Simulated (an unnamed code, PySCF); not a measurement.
This PySCF input computes a B3LYP/def2-TZVPD energy:

```python
from pyscf import gto, scf, dft

mol = gto.M(
    atom='''
    B     0.03154051    0.00000000   -0.86289106
    N    -0.04724772    0.00000000    0.41798935
    H     0.17303150    0.00000000    1.38852984
    ''',
    basis='def2-tzvpd',
    charge=-1,
    spin=0,
    verbose=4,
)

mf = dft.RKS(mol, xc='b3lyp').density_fit(auxbasis='def2-universal-jkfit')
mf.grids.level = 3
mf.conv_tol = 1e-9
mf.max_cycle = 100
mf.max_memory = 1500
mf.kernel()
if not mf.converged:
    mf = mf.newton()
    mf.kernel(mf.make_rdm1())
mf.analyze()
```

**Question.** Write the same calculation for the unnamed code and say what it gives.

**Answer.** 
Unnamed-code input:
```yaml
crystal:
  periodic: [false, false, false]
  atoms:
    - {symbol: B, position_ang: [0.03154051, 0.00000000, -0.86289106]}
    - {symbol: N, position_ang: [-0.04724772, 0.00000000, 0.41798935]}
    - {symbol: H, position_ang: [0.17303150, 0.00000000, 1.38852984]}
basis:
  gaussian:
    orbitals: def2-TZVPD
hamiltonian:
  xc: {name: B3LYP}
total_charge: -1
output: {forces: true}
```
It gives -80.22006 Eh, and PySCF -80.22008 Eh, a difference of 0.02 mEh, from the treatment of integrals and grids.
